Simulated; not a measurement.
`CBC=[Se]` + `NC[SiH3]` → `CBNC[SiH3]` + `C=[Se]`  (ligand exchange at a B–C bond)

Calculated with an electronic-structure code (gas phase, PBE0-D4/def2-TZVP geometries, no zero-point term in ΔE). CBS: MP2 limit from def2 TZ/QZ plus the TZ coupled-cluster correction, frozen cores. Functionals use def2-TZVPP. For Se outer-core shells are correlated without core-valence functions, which leaves a few kJ/mol of doubt a bond. Scalar relativity is left out up to krypton. Each species was taken in one conformer, which may not be the lowest.

```
     species  r2SCAN-D4 energy (Eh)
  `CBC=[Se]`            -2505.54802
  `NC[SiH3]`             -386.50663
`CBNC[SiH3]`             -451.30106
    `C=[Se]`            -2440.79517
```

Question: Work out ΔE.

Answer: ΔE = (-451.30106) + (-2440.79517) − (-2505.54802) − (-386.50663) = -0.04158 Eh = -1.13 eV. CCSD(T)/CBS gives -1.24 eV.

Largest T1 diagnostic among the species: 0.018.

From PBE to PBE0 (25 % exact exchange), in def2-TZVPP and without D4, ΔE moves by −0.05 eV. In def2-TZVPP, CCSD(T) changes the Hartree–Fock value by +0.07 eV (the triples alone add +0.03 eV) and MP2 changes it by +0.09 eV.

Wall times of runs on species here (4 to 15 atoms): PBE0-D4/def2-TZVPP single point (4 runs), 0.55 to 4.2 s each; CCSD(T)/def2-TZVPP single point (4 runs), 3 s to 3.5 min each. They ran on 2 to 4 threads of various Arm Neoverse and Intel Xeon processors. The hosts were shared, and the program was a development build.
